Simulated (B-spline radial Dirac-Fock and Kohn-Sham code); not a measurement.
Calculated with a radial atomic solver, using Dirac-Fock densities.

Q: This computed X-ray form factor belongs to an atom or ion in its tabulated ground configuration. Which?

```csv
sin θ/λ (Å⁻¹),f₀
0.05,30.978
0.2,30.645
0.25,30.450
0.9,25.117
1.2,21.915
2.5,11.192
3,8.736
3.5,7.059
5,4.816
```

A: Os⁴⁵⁺, with 31 electrons in [Ar] 3d10 4s2 4p1. f₀ tends to the number of electrons as s goes to zero, which the first rows give only roughly, and the rate of fall reflects the nuclear charge, 76.

Q: This computed X-ray form factor belongs to an atom or ion in its tabulated ground configuration. Which?

```tsv
sin θ/λ (Å⁻¹)	f₀
0.1	40.914
0.35	39.966
0.4	39.659
0.45	39.315
0.5	38.936
1.2	31.219
1.8	24.050
2	22.042
3	15.366
```

A: Hs⁶⁷⁺, with 41 electrons in [Kr] 4d5. f₀ tends to the number of electrons as s goes to zero, which the first rows give only roughly, and the rate of fall reflects the nuclear charge, 108.

Q: This computed X-ray form factor belongs to an atom or ion in its tabulated ground configuration. Which?

```
sin θ/λ (Å⁻¹)     f₀
          0.1  9.998
          0.3  9.985
          0.6  9.940
          0.8  9.893
          0.9  9.865
          1.1  9.800
          1.6  9.583
          3.5  8.213
            4  7.759
```

A: Es⁸⁹⁺, with 10 electrons in [He] 2s2 2p6. f₀ tends to the number of electrons as s goes to zero, which the first rows give only roughly, and the rate of fall reflects the nuclear charge, 99.
